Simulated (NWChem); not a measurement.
```csv
,SMILES,formula,geometry optimised at
A,CC[Te]O,C2H6OTe,PBE0/def2-SVP
B,[Cl][La]([Cl])[Br],LaBrCl2,PBE0/def2-SVP
C,[Cl][Be][GeH3],BeGeH3Cl,PBE0/def2-SVP
D,IBO,BH2OI,PBE0/def2-SVP
```

### Question
Rank by lowest singlet excitation energy, lowest first, as NWChem gives it at PBE/def2-SVP, TDA; def2 core potentials past Kr. Flexible species stand in one conformer each, which need not be the lowest.

### Answer
A (3.00 eV), B (3.50 eV), D (4.92 eV), C (5.87 eV)
